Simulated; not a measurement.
Reaction (formal exchange of groups at the Si–O bond): `[F][Al]([F])[O][SiH3]` + `C=C=O` → `O=C=C[SiH3]` + `[OH][Al]([F])[F]`

Gas-phase electronic energies from the program, PBE0-D4/def2-TZVP geometries. CBS: MP2 limit from def2 TZ/QZ plus the TZ coupled-cluster correction, frozen cores. This one scheme is used for every species. Functionals use def2-TZVPP. Each species was taken in one conformer, which may not be the lowest.

Is it downhill or uphill in electronic energy at CCSD(T)/CBS, and by how much? (Best estimate.)

The calculation gave: Uphill: ΔE = +18.1 kcal/mol.

What do these levels give: CAM-B3LYP-D4, PBE, MP2/def2-SVP, CCSD/def2-TZVPP, HF/def2-QZVPP, SCS-MP2/def2-QZVPP? (Estimate.)

The program gave: CAM-B3LYP-D4 20.0, PBE 14.7, MP2/def2-SVP 17.5, CCSD/def2-TZVPP 19.3, HF/def2-QZVPP 24.2, SCS-MP2/def2-QZVPP 19.0 kcal/mol.

Largest T1 diagnostic among the species: 0.016.

Leaving LDA and LC-ωPBE aside and taking each functional with its dispersion term where it has one, the values, not all of them listed here, spread over 7.0 kcal/mol, from revPBE-D4 to BHLYP-D4. From BLYP to BHLYP (50 % exact exchange), in def2-TZVPP and without D4, ΔE moves by +3.0 kcal/mol. In def2-TZVPP, CCSD(T) changes the Hartree–Fock value by −5.5 kcal/mol (the triples alone add −1.1 kcal/mol) and MP2 changes it by −6.3 kcal/mol.

Wall times of runs on species here (5 to 8 atoms): revPBE-D4/def2-TZVPP single point (4 runs), 0.7 to 4.3 s each; PBE0-D4/def2-TZVP vibrational analysis (4 runs), 21 s to 2.2 min each. They ran on 2 threads of AMD EPYC 7R13 or Arm Neoverse V1 (where recorded). Some hosts were shared, so the times are rough. The program was a development build.
